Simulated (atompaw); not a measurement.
## S: PAW (atompaw) pseudisation with LDA (PW92), scalar-relativistic reference atom.

Input for atompaw 4.2.0.5:

```
S 16
LDA-PW scalarrelativistic loggrid 1500 logderivrange -18 5 576
3 3 0 0 0 0
3 0 1.75
3 1 4.25
0 0 0
c
v
v
v
v
1
0.75 0.55 0.65 0.75
n
n
custom polynom vanderbiltortho sinc
bessel
0.75
0.75
0.55
0.70
PWSCFOUT
UPFDX 0.0125d0 UPFXMIN -7.d0 UPFZMESH 16.d0
END
```

Command:

```bash
atompaw < S.input > S.log
```

Resulting log (summary file):

```
Completed calculations for S (AE)

 Exchange-correlation type: LDA, Perdew-Wang correlation

 Radial integration grid is logarithmic
 r0 =   4.9965115E-04 h =   7.9944185E-03   n =      1500 rmax =   8.0000000E+01

 Scalar relativistic calculation

 AEatom converged in  28 iterations
   nz     =  16.00
   delta  =       9.161504315950E-17

 All Electron Orbital energies:
  n  l      occupancy      energy
  1  0      2.0000000E+00 -1.7621672E+02
  2  0      2.0000000E+00 -1.5518961E+01
  3  0      1.7500000E+00 -1.2828937E+00
  2  1      6.0000000E+00 -1.1529114E+01
  3  1      4.2500000E+00 -5.3257542E-01

 Total energy
   Total                    :     -795.47682333370585

 ---
 Completed calculations for S (SC)

 Exchange-correlation type: LDA, Perdew-Wang correlation

 Radial integration grid is logarithmic
 r0 =   4.9965115E-04 h =   7.9944185E-03   n =      1500 rmax =   8.0000000E+01

 Scalar relativistic calculation

 SCatom converged in   1 iterations
   nz     =  16.00
   delta  =       4.340436000204E-17

 Valence Electron Orbital energies:
  n  l      occupancy      energy
   2  0      2.0000000E+00 -1.5518961E+01
   3  0      1.7500000E+00 -1.2828937E+00
   2  1      6.0000000E+00 -1.1529114E+01
   3  1      4.2500000E+00 -5.3257542E-01

 Total energy
   Total                    :     -795.47682333159639
   Valence                  :     -321.06607232357669

 PAW parameters:
       lmax =            1
         rc =   0.75023163305267959
        irc =          916
   rc_shape =   0.55355308593081187
    rc_vloc =   0.64961468211823681
    rc_core =   0.75023163305267959
   Vloc: truncated form - Vps(r)=A.sin(qr)/r for r<rc
   Projector type: polynomial pseudization + Vanderbilt ortho.
   Sinc^2 compensation charge shape zeroed at   5.5355E-01

 Number of basis functions     4
 No.   n  nodes  l      Energy         Cp coeff         Occ
  1    2    1    0   -0.1551896E+02  0.1259385E+01  0.2000000E+01
  2    3    2    0   -0.1282894E+01  0.3483149E+02  0.1750000E+01
  3    2    0    1   -0.1152911E+02  0.5150019E+00  0.6000000E+01
  4    3    1    1   -0.5325754E+00  0.2140117E+02  0.4250000E+01

 Eigenvalues of overlap operator (in the basis of projectors):
    1        1.04075442E+00
    2        1.04871513E+00
    3        1.45149339E+02
    4        2.15790702E+04

 Orbital leakage outside PAW augmentation regions
   orb  is_core?  %out_of_sphere
   1 0    T           0.00
   2 0    F          10.26
   3 0    F          95.18
   2 1    F           9.44
   3 1    F          96.58

 Summary of PAW energies
   Total valence energy     :   -321.06600333714027
   Smooth energy            :    383.57604422350835
   One center               :   -704.64204756064862
   Smooth kinetic           :    154.69862328084926
   Vloc energy              :     66.72372173144619
   Smooth exch-corr         :    -23.21291695262059
   One-center xc            :    -25.18521165716379
```

The run took about 1.4 s on one core of a shared server CPU.
